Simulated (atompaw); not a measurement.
# Pseudopotential generation for Zr: PAW (atompaw), LDA (PW92), scalar-relativistic.

* Element: zirconium (Zr)
* Generator: atompaw 4.2.0.5
* Type: PAW
* Functional: LDA (PW92)
* Relativity: scalar-relativistic
* Frozen core: [Ar] 3d10
* Valence charge: 12
* Reference configuration: 4s2 4p6 4d1 5s0 5p0 (charge +3)
* Partial waves: 4s (bound): rc 1.35 bohr; 5s (bound, empty): rc 2.20 bohr; 4p (bound): rc 2.20 bohr; 5p (bound, empty): rc 2.20 bohr; 4d (bound): rc 2.20 bohr; 4d channel at -1.65 Ry: rc 1.45 bohr
* Local potential: bessel scheme, radius 2.15 bohr
* Core correction: smooth core density matched at 1.25 bohr
* Augmentation charge: besselshape compensation charge, radius 1.60 bohr; PAW radius 2.20 bohr; waves and projectors: modrrkj vanderbiltortho

All-electron outer shells of the reference configuration (LDA (PW92), scalar-relativistic, ld1.x):

```tsv
shell	level (eV)	outermost node (bohr)	outermost maximum (bohr)
3d	-202.81	–	0.35
4s	-81.65	0.55	1.08
4p	-59.30	0.56	1.17
4d	-28.38	0.58	1.51
5s	-24.37	1.42	2.65
5p	-18.90	1.60	3.08
```

(1) Is a potential produced?

Results:

(1) No. atompaw 4.2.0.5 stopped with "atompaw: The overlap operator has at least one negative eigenvalue!": the overlap operator built from these waves and projectors is not positive definite.

Run time: the atompaw run behind this lasted 0.92 s of wall time on one thread (processor not recorded).
